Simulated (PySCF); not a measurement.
The aim was a calculation of C$_{4}$H$_{7}$O$_{2}$S (SMILES O=S1(=O)[CH]CCC1), doublet, at a GFN2-xTB geometry with M062X/STO-3G in PySCF.

PySCF was given this input:
```python
from pyscf import gto, scf, dft

mol = gto.M(
    atom='''
O     1.20582299    0.63703759    1.26442980
S     0.59731569    0.46377763   -0.02791048
O     1.21088856    1.14490167   -1.13828716
C    -1.12685342    0.81459164    0.03043694
C    -1.90007289   -0.42866224   -0.03021007
C    -0.94949266   -1.57801386    0.33886522
C     0.36671307   -1.31843240   -0.36146958
H    -1.52096062    1.79857927   -0.11345824
H    -2.76975271   -0.40009022    0.63480175
H    -2.29754025   -0.58865507   -1.04489655
H    -0.77775098   -1.56250060    1.41642599
H    -1.37833452   -2.54287852    0.06676269
H     0.31041096   -1.44378684   -1.43879776
H     1.20142010   -1.87352333    0.05085347
''',
    basis='sto-3g',
    spin=1,
    verbose=4,
)

mf = dft.UKS(mol)
mf.xc = 'm062x'
mf.kernel
print('E =', mf.e_tot)
```

It wrote (shortened):

```
PySCF version 2.14.0

[INPUT] verbose = 4
[INPUT] num. atoms = 14
[INPUT] num. electrons = 63
[INPUT] charge = 0
[INPUT] spin (= nelec alpha-beta = 2S) = 1
[INPUT] symmetry False subgroup None
[INPUT] Mole.unit = angstrom
[INPUT] Symbol           X                Y                Z      unit          X                Y                Z       unit  Magmom
[INPUT]  1 O      1.205822990000   0.637037590000   1.264429800000 AA    2.278675205804   1.203826576153   2.389426025739 Bohr   0.0
[INPUT]  2 S      0.597315690000   0.463777630000  -0.027910480000 AA    1.128763064006   0.876412703400  -0.052743163205 Bohr   0.0
[INPUT]  3 O      1.210888560000   1.144901670000  -1.138287160000 AA    2.288247745769   2.163550595857  -2.151050983509 Bohr   0.0
[INPUT]  4 C     -1.126853420000   0.814591640000   0.030436940000 AA   -2.129444346329   1.539355102960   0.057517480670 Bohr   0.0
[INPUT]  5 C     -1.900072890000  -0.428662240000  -0.030210070000 AA   -3.590617378811  -0.810054233543  -0.057088758504 Bohr   0.0
[INPUT]  6 C     -0.949492660000  -1.578013860000   0.338865220000 AA   -1.794281084685  -2.982014016168   0.640362458940 Bohr   0.0
[INPUT]  7 C      0.366713070000  -1.318432400000  -0.361469580000 AA    0.692987268598  -2.491476149753  -0.683078508562 Bohr   0.0
[INPUT]  8 H     -1.520960620000   1.798579270000  -0.113458240000 AA   -2.874199018049   3.398822233620  -0.214405000175 Bohr   0.0
[INPUT]  9 H     -2.769752710000  -0.400090220000   0.634801750000 AA   -5.234074054672  -0.756060940917   1.199601450895 Bohr   0.0
[INPUT] 10 H     -2.297540250000  -0.588655070000  -1.044896550000 AA   -4.341721832665  -1.112396864137  -1.974568308003 Bohr   0.0
[INPUT] 11 H     -0.777750980000  -1.562500600000   1.416425990000 AA   -1.469736345312  -2.952698203469   2.676657196816 Bohr   0.0
[INPUT] 12 H     -1.378334520000  -2.542878520000   0.066762690000 AA   -2.604674750834  -4.805343970839   0.126163199439 Bohr   0.0
[INPUT] 13 H      0.310410960000  -1.443786840000  -1.438797760000 AA    0.586591700463  -2.728361709851  -2.718933715038 Bohr   0.0
[INPUT] 14 H      1.201420100000  -1.873523330000   0.050853470000 AA    2.270354949548  -3.540445981683   0.096099130784 Bohr   0.0

nuclear repulsion = 418.786859980512
number of shells = 30
number of NR pGTOs = 138
number of NR cGTOs = 46
basis = sto-3g
ecp = {}
E = 0
```

Why isn't this the intended calculation, and what should change?

mf.kernel was named but not called. No SCF is run; the script ends without an error and prints an energy of 0. Mend: mf.kernel().
```diff
 mf.xc = 'm062x'
-mf.kernel
-print('E =', mf.e_tot)
+mf.kernel()
```
The mended run converges to -696.48104 Eh.
